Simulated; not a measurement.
Values are calculated unless marked as measured or tabulated.
The actinium ion Ac+, configuration [Rn] 7s1 7f1 (not the ground configuration).

Level of theory: scalar-relativistic Kohn-Sham, PBEsol, spin-polarised, spherical densities, point nucleus; open shells are filled with parallel spins first (spin-orbit coupling, left out, can overturn this in heavy ions) (a radial shooting solver on a logarithmic mesh with Libxc functionals).

Energy parts (Ry):
total: -51393.8307
kinetic: 59713.1517
electron-nucleus: -129425.0020
Hartree: 19194.1366
exchange-correlation: -876.1169

Orbitals (lengths in bohr, moments of r in powers of bohr; r(max) is where P^2 peaks):
| orbital | occ. | eigenvalue (Ry) | r(max) |
|---|---|---|---|
| 1s up | 1 | -7871.808 | 0.008605 |
| 1s down | 1 | -7871.807 | 0.008605 |
| 2s up | 1 | -1453.919 | 0.05077 |
| 2s down | 1 | -1453.919 | 0.05077 |
| 2p up | 3 | -1220.609 | 0.04303 |
| 2p down | 3 | -1220.608 | 0.04303 |
| 3s up | 1 | -363.1982 | 0.1435 |
| 3s down | 1 | -363.1977 | 0.1435 |
| 3p up | 3 | -297.8965 | 0.1455 |
| 3p down | 3 | -297.8960 | 0.1455 |
| 3d up | 5 | -238.4758 | 0.1188 |
| 3d down | 5 | -238.4754 | 0.1188 |
| 4s up | 1 | -90.86744 | 0.3203 |
| 4s down | 1 | -90.86676 | 0.3203 |
| 4p up | 3 | -69.51847 | 0.3410 |
| 4p down | 3 | -69.51773 | 0.3410 |
| 4d up | 5 | -47.09989 | 0.3446 |
| 4d down | 5 | -47.09907 | 0.3446 |
| 4f up | 7 | -22.97452 | 0.3019 |
| 4f down | 7 | -22.97364 | 0.3019 |
| 5s up | 1 | -20.17706 | 0.6735 |
| 5s down | 1 | -20.17531 | 0.6735 |
| 5p up | 3 | -13.73106 | 0.7485 |
| 5p down | 3 | -13.72878 | 0.7485 |
| 5d up | 5 | -6.75094 | 0.8571 |
| 5d down | 5 | -6.74748 | 0.8570 |
| 6s up | 1 | -3.84299 | 1.459 |
| 6s down | 1 | -3.83658 | 1.460 |
| 6p up | 3 | -2.31913 | 1.742 |
| 6p down | 3 | -2.30549 | 1.740 |
| 7s up | 1 | -0.94518 | 3.420 |
| 7s down | 0 | -0.87390 | 3.392 |
| 7f up | 1 | -0.13994 | 15.34 |

The highest occupied level is 7f up at -1.904 eV. The configuration is held as typed, so some empty levels lie below it. The density falls to 0.001 e/bohr^3 at r = 4.67 bohr. Summed over all electrons, <r^2> = 297.0 bohr^2, which gives a Langevin (diamagnetic) susceptibility term of -235 x 10^-6 cm^3/mol. Spin moment in Bohr magnetons: 2.

Timing: the calculation behind this took 0.39 s of wall time on one thread of Arm Neoverse V2. The host was shared with other jobs.
